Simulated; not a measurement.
The numbers below are computed, except where a source is named.
Rf I, configuration [Hg] 5f14 6p5.75 6d2 7s2 7p0.25 (fractional occupations, a model configuration). Level of theory: Dirac Kohn-Sham, PBE, spin-unpolarised, spherical densities, finite nucleus; open shells fill j = l - 1/2 first; Fermi nuclear charge, rms radius 5.95 fm (estimated from 0.836 A^(1/3) + 0.57 fm) (a radial shooting solver on a logarithmic mesh with Libxc functionals).

Spin-orbit splittings of the eigenvalues, e(l+1/2) - e(l-1/2), with zeta = 2 splitting/(2l+1) and mean radii in bohr:

| shell | occ. | splitting (eV) | zeta (eV) | <r> j=l-1/2 | <r> j=l+1/2 |
|---|---|---|---|---|---|
| 2p | 6 | 7192 | 4794 | 0.03662 | 0.04863 |
| 3p | 6 | 1709 | 1139 | 0.1130 | 0.1344 |
| 3d | 10 | 317.5 | 127.0 | 0.1151 | 0.1211 |
| 4p | 6 | 472.0 | 314.7 | 0.2575 | 0.2977 |
| 4d | 10 | 81.68 | 32.67 | 0.2903 | 0.3016 |
| 4f | 14 | ? | ? | 0.2826 | 0.2879 |
| 5p | 6 | 126.4 | 84.29 | 0.5391 | 0.6223 |
| 5d | 10 | 18.47 | 7.387 | 0.6731 | 0.7007 |
| 5f | 14 | 2.987 | 0.8533 | 0.9283 | 0.9586 |
| 6p | 5.75 | 20.46 | 13.64 | 1.260 | 1.538 |
| 6d | 2 | 0.9124 | 0.3649 | 2.607 | 2.919 |
| 7p | 0.25 | 1.048 | 0.6984 | 4.425 | 5.788 |

Estimate the 4f splitting.

Answer. 23.21 eV (zeta = 6.631 eV).

Run time: the calculation behind this took 0.25 s on one thread (processor not recorded).
